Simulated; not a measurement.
Program: an electronic-structure code.

input.yaml

```yaml
crystal:
  periodic: [false, false, false]
  atoms:
    - { symbol: Zn, position_ang: [0.143922, -0.027012, 0.027963] }
    - { symbol: C, position_ang: [-0.174833, -0.07278, 1.952315] }
    - { symbol: H, position_ang: [-1.201356, -0.454199, 2.072084] }
    - { symbol: H, position_ang: [0.428948, -0.794679, 2.524592] }
    - { symbol: H, position_ang: [0.068052, 0.929553, 2.361892] }
    - { symbol: O, position_ang: [-0.21585, -0.156704, -1.687134] }
    - { symbol: H, position_ang: [-0.142373, -0.939274, -2.300236] }
basis:
  gaussian: { orbitals: def2-SVP }
hamiltonian:
  xc: { name: BHLYP }
  dispersion: d4
md:
  timestep: 4.0
  n_steps: 25
  ensemble: nvt_langevin
  temperature: 500.0
  initial_velocities: maxwell_boltzmann
  seed: 926750
  temperature_schedule: [{ n_steps: 500, end_temperature: 100.0 }]
```

Command:

```bash
$ dft run input.yaml --threads 1 --pin off --max-ram 2048MiB --backend cpu --events-out ev --progress --plain --runs-dir out
```

Q: Does this input run?

A: The program refused the input.

```
Error: invalid value for `md.temperature_schedule`: takes 500 steps (the sum of its n_steps), more than the run's md.n_steps: 25 — raise that, or shorten the schedule
```

Run time: the BHLYP-D4/def2-SVP dynamics run behind this (7 atoms in its input) lasted 0.03 s of wall time on one thread of Arm Neoverse V1. The host was shared with other jobs. The program was a development build.
